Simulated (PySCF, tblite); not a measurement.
Species: C5H3F5.
Cartesian coordinates in Å at the GFN2-xTB level; atoms count from 1:
```
atom  x, y, z in Å
C1     2.532    0.488   -0.162
C2     1.454   -0.046    0.298
C3     0.359   -0.584    0.747
C4    -0.847   -0.785   -0.125
F5    -1.636   -1.781    0.344
F6    -0.526   -1.121   -1.398
C7    -1.705    0.512   -0.187
F8    -2.793    0.380   -0.939
F9    -0.986    1.523   -0.684
F10   -2.099    0.870    1.038
H11    3.326   -0.108   -0.581
H12    2.683    1.555   -0.138
H13    0.234   -0.904    1.770
```

Computed with PBE0/pcSseg-1 in PySCF (dipole) on a GFN2-xTB geometry, gas phase.

Take the most abundant isotopes and a rigid rotor. The values belong to one conformer with, in the numbering `[CH2:1]=[C:2]=[CH:3][C:4]([F:5])([F:6])[C:7]([F:8])([F:9])[F:10]`, C2–C3–C4–F5 156°.

Problem. What are A, B and C (MHz)?

Solution. Ia = 259.10, Ib = 468.30, Ic = 539.98 u·Å²; 505379 MHz·u·Å²/I gives A = 1951, B = 1079, C = 935.9 MHz.

Problem. What kind of rotor is it?

Solution. An asymmetric top; Ray's κ = -0.718.

Problem. Is it planar, by Δ = Ic − Ia − Ib?

Solution. Not planar: Δ = Ic − Ia − Ib = -187.42 u·Å². For a rigid frame Δ = −2 Σ m c², so Σ m c² = 93.71 u·Å² lies off the ab plane: 3.94 from hydrogen and 89.77 from heavier atoms. The atom farthest from that plane is 1.87 Å away.

Problem. Give the other two planar moments, Paa and Pbb, and the rms extents of the mass along the axes.

Solution. Paa = Σ m a² = (Ib + Ic − Ia)/2 = 374.59 and Pbb = Σ m b² = (Ia + Ic − Ib)/2 = 165.39 u·Å². With the mass M = 158.02 u, the rms extents √(P/M) along a, b and c are 1.54, 1.02, 0.77 Å.

Problem. List the rotational levels J(Ka,Kc) to J = 5 (MHz).

Solution. Above 0(0,0):
J = 1: 1(0,1) 2015, 1(1,1) 2886, 1(1,0) 3030
J = 2: 2(0,2) 6029, 2(1,2) 6773, 2(1,1) 7203, 2(2,1) 9817, 2(2,0) 9833
J = 3: 3(0,3) 12011, 3(1,3) 12594, 3(1,2) 13453, 3(2,2) 15863, 3(2,1) 15942, 3(3,1) 20587, 3(3,0) 20588
J = 4: 4(0,4) 19920, 4(1,4) 20339, 4(1,3) 21763, 4(2,3) 23910, 4(2,2) 24141, 4(3,2) 28677, 4(3,1) 28685, 4(4,1) 35251, 4(4,0) 35251
J = 5: 5(0,5) 29719, 5(1,5) 29996, 5(1,4) 32113, 5(2,4) 33950, 5(2,3) 34457, 5(3,3) 38797, 5(3,2) 38829, 5(4,2) 45363, 5(4,1) 45363, 5(5,1) 53816, 5(5,0) 53816
Those of J = 1 are B + C, A + C and A + B.

Problem. Which lines would a microwave search look for?

Solution. The dipole components are |μa| = 2.62 D, |μb| = 0.59 D, |μc| = 0.71 D. Intensities carry the squares of the components, which stand as 1.00 : 0.05 : 0.07 (a : b : c). Some lines, for components of 0.1 D or more:

```
type  branch         J(Ka,Kc)    MHz  lower level (cm⁻¹)
   a       Q  2(1,1) ← 2(1,2)    430               0.226
   c       Q  2(1,2) ← 2(0,2)    744               0.201
   b       Q  1(1,0) ← 1(0,1)   1015               0.067
   c       Q  3(2,2) ← 3(1,2)   2410               0.449
   c       Q  2(2,1) ← 2(1,1)   2614               0.240
   b       R  2(0,2) ← 1(1,1)   3143               0.096
   b       Q  3(2,2) ← 3(1,3)   3268               0.420
   b       R  3(1,2) ← 2(2,1)   3635               0.327
   a       R  2(1,1) ← 1(1,0)   4173               0.101
   c       Q  3(3,1) ← 3(2,1)   4644               0.532
   b       Q  3(3,1) ← 3(2,2)   4724               0.529
   b       R  2(1,2) ← 1(0,1)   4758               0.067
   c       R  2(1,1) ← 1(0,1)   5188               0.067
   b       R  2(2,1) ← 1(1,0)   6787               0.101
   c       R  2(2,1) ← 1(1,1)   6931               0.096
   c       R  3(2,1) ← 2(1,1)   8739               0.240
   b       R  3(3,1) ← 2(2,0)  10754               0.328
   c       R  3(3,1) ← 2(2,1)  10770               0.327
   b       R  3(3,0) ← 2(2,1)  10771               0.327
```

Its lowest GFN2-xTB frequency is 10 cm⁻¹, too small to tell a flat minimum from a shallow saddle. These are rigid-rotor constants of the computed structure; measured ground-state constants (B0) also hold zero-point vibration.

One of the runs behind this, the PBE0/pcSseg-1 NMR shielding run (13 atoms in its input), took 34 s of wall time on one thread (processor not recorded).
